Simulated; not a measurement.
Es2+, 97 electrons, occupied as [Rn] 5f11.

Calculated with a radial shooting solver on a logarithmic mesh with Libxc functionals: scalar-relativistic Kohn-Sham, PBE, spin-polarised, spherical densities, point nucleus; open shells are filled with parallel spins first (spin-orbit coupling, left out, can overturn this in heavy ions); hard spherical wall at 3 bohr.

Energy parts (hartree):
| part | energy |
|---|---|
| total | -33829.6036 |
| kinetic | 41336.9069 |
| electron-nucleus | -87057.9234 |
| Hartree | 12432.2844 |
| exchange-correlation | -540.8715 |

Orbitals (lengths in bohr, moments of r in powers of bohr):
orbital  occ.  eigenvalue (hartree)      <r>
1s up       1             -5122.162  0.01216
1s down     1             -5122.162  0.01216
2s up       1             -985.7805  0.05104
2s down     1             -985.7800  0.05104
2p up       3             -794.0049  0.04873
2p down     3             -794.0045  0.04873
3s up       1             -254.7007   0.1320
3s down     1             -254.6860   0.1320
3p up       3             -202.4301   0.1382
3p down     3             -202.4145   0.1382
3d up       5             -162.5565   0.1262
3d down     5             -162.5441   0.1262
4s up       1             -67.70467   0.2837
4s down     1             -67.69534   0.2837
4p up       3             -50.70900   0.3093
4p down     3             -50.70141   0.3093
4d up       5             -35.52250   0.3197
4d down     5             -35.51396   0.3197
4f up       7             -20.06681   0.3101
4f down     7             -20.05290   0.3101
5s up       1             -15.65143   0.5778
5s down     1             -15.60748   0.5772
5p up       3             -10.24142   0.6560
5p down     3             -10.18484   0.6553
5d up       5              -5.08841   0.7607
5d down     5              -5.02248   0.7599
5f up       7              -0.44650    1.091
5f down     4              -0.38236    1.098
6s up       1              -2.45938    1.272
6s down     1              -2.40182    1.277
6p up       3              -1.19471    1.516
6p down     3              -1.15146    1.522
6d up       0               0.05819    1.761
6d down     0               0.08866    1.766
7s up       0               0.57994    1.888
7s down     0               0.60899    1.887
7p up       0               1.52934    1.859
7p down     0               1.56080    1.857

The highest occupied level is 5f down at -10.405 eV. Spin moment in Bohr magnetons: 3. The density falls to 0.001 e/bohr^3 at r = 2.84 bohr. The pressure on the wall is 507 GPa.

The calculation behind this took 0.35 s (wall time) on one thread (processor not recorded).
